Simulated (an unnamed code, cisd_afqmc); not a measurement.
Species: BNH₂, charge 0, singlet. BNH2 (iminoborane, SMILES B=N).
B3LYP-D3(BJ)/def2-TZVP minimum from the unnamed code:
```xyz
4

B      0.0000     0.0000    -0.6920
N      0.0000     0.0000     0.5409
H      0.0000     0.0000    -1.8589
H      0.0000     0.0000     1.5327
```
Charge 0, spin multiplicity 1.

Property: enthalpy of formation at 298 K (by atomisation, with harmonic B3LYP-D3(BJ) thermal terms and the atoms' measured values of the G2/97 table; no spin-orbit terms), in kcal/mol. UHF or UKS for unpaired electrons; spin-orbit terms are left out. Cores are frozen in correlated methods. Rows without X2C or -DK are non-relativistic. AFQMC is phaseless with a CISD trial state; ± is one standard error, without the phaseless bias. Outlying blocks are dropped, and bars are widened where a walk drifts. Over all cases where full CI ran beside it in this data, AFQMC minus full CI had a median of +0.1 mEh and passed +0.4 mEh in a tenth of the cases. CBS(X,Y): correlation extrapolated as X^-3, Hartree-Fock from the larger set (Q,5: extrapolated as (X+1)exp(-9√X)). A bracket is a step between two methods taken in the basis named. The functionals are non-relativistic, so their misses hold any scalar relativity. Double hybrids freeze cores in their MP2 part. '+ core + X2C': CCSD(T) terms for core correlation (cc-pwCVTZ) and scalar relativity (cc-pVTZ-DK). Where a partner has so few electrons that a lower coupled-cluster level is exact, that level stands in.

| level | program | enthalpy of formation at 298 K (kcal/mol) | difference against the last row |
|---|---|---|---|
| HF/cc-pVDZ | unnamed code | 127.7 | 114.9 |
| B2GP-PLYP/def2-TZVPD | unnamed code | 14.8 | 2.0 |
| MP2/cc-pV5Z | unnamed code | 6.8 | -6.0 |
| CCSD(T)/CBS(cc-pVTZ,cc-pVQZ) | unnamed code | 14.6 | 1.8 |
| CCSDT(Q)/cc-pVTZ | unnamed code | 25.7 | 12.9 |
| AFQMC/CISD/cc-pVDZ | cisd_afqmc | 47.1 ± 0.3 | 34.3 |
| CCSD(T)/CBS(cc-pVQZ,cc-pV5Z) + [CCSDT(Q) - CCSD(T)]/cc-pVQZ + [CCSDTQ - CCSDT(Q)]/cc-pVDZ + core + X2C | unnamed code | 12.8 | 0.0 |
